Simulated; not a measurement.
Polarisability of the arsenic ion As4+, [Ar] 3d10 4s1, at imaginary frequency. All-electron calculation, scalar-relativistic Kohn-Sham, LB94 model potential, spin-polarised, spherical densities, finite nucleus; open shells are filled with parallel spins first; Fermi nuclear charge, rms radius 4.0968 fm. Program: a radial shooting solver on a logarithmic mesh with Libxc functionals. Response by self-consistent Sternheimer equations with the Hartree and adiabatic LDA kernel, the relativistic mass of each level held fixed and spin-orbit coupling left out.

w (hartree),alpha1(iw) (bohr^3),alpha2(iw) (bohr^5)
0.00266,3.597,5.141
0.0143,3.595,5.141
0.0360,3.582,5.137
0.0697,3.542,5.124
0.118,3.445,5.091
0.186,3.247,5.018
0.280,2.904,4.870
0.413,2.409,4.588
0.605,1.835,4.095
0.892,1.304,3.333
1.35,0.8928,2.364
2.12,0.5964,1.414
3.59,0.3688,0.7082
6.94,0.1803,0.2809
17.5,0.04876,0.06433

Static values: alpha1 = 3.597 bohr^3 (0.5330 angstrom^3; uncoupled 4.736), alpha2 = 5.141 bohr^5, alpha3 = 16.08 bohr^7. C6 = 6.914, C8 = 64.54, triple-dipole C9 = 16.34 atomic units. One-pole (London) frequency 4 C6 / (3 alpha1^2) = 0.713 hartree, against 2.436 for minus the highest occupied eigenvalue.

Run time: the calculation behind this took 0.58 s of wall time on one thread (processor not recorded).
